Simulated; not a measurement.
Basis sets compared for Si(CF3)H3 (CH₃F₃Si). The state is a singlet with charge 0. Geometry PBE0-D4/def2-SVP. The program on 2 threads of AMD EPYC 9R45 on a shared host; times are rough, and most runs start from earlier orbitals.

```xyz
8

C     0.0364   -0.0579   -0.9483
F     1.0049    0.7198   -1.4535
F    -1.1179    0.3284   -1.5109
F     0.2786   -1.3114   -1.3580
Si   -0.0375    0.0596    0.9796
H    -1.1744   -0.7832    1.4405
H    -0.2474    1.4890    1.3373
H     1.2572   -0.4444    1.5133
```

Another isomer (singlet) lies 6.44 eV lower at PBE0-D4/def2-TZVP; other spin states weren't run for this one.

Binding counts from free atoms (C triplet, F doublet, Si triplet, H doublet) in the same basis, without a counterpoise term.

```
           level  functions  energy (Eh)  HOMO (eV)  LUMO (eV)  binding per atom (eV)  wall time
 PBE-D4/def2-SVP         89    -628.0921      -7.78      -0.29                   3.75      0.5 s
PBE0-D4/def2-SVP         89    -628.1229      -9.48       0.51                   3.61     0.65 s
```

(1) Estimate the rows for PBE-D4/def2-TZVP (with forces), PBE0-D4/def2-TZVP.

Results:

(1) 
| level | functions | energy (Eh) | HOMO (eV) | LUMO (eV) | binding per atom (eV) | wall time |
| --- | --- | --- | --- | --- | --- | --- |
| PBE-D4/def2-TZVP (with forces) | 179 | -628.6062 | -8.02 | -0.70 | 3.68 | 1.2 s |
| PBE0-D4/def2-TZVP | 179 | -628.6348 | -9.59 | 0.11 | 3.57 | 1.4 s |
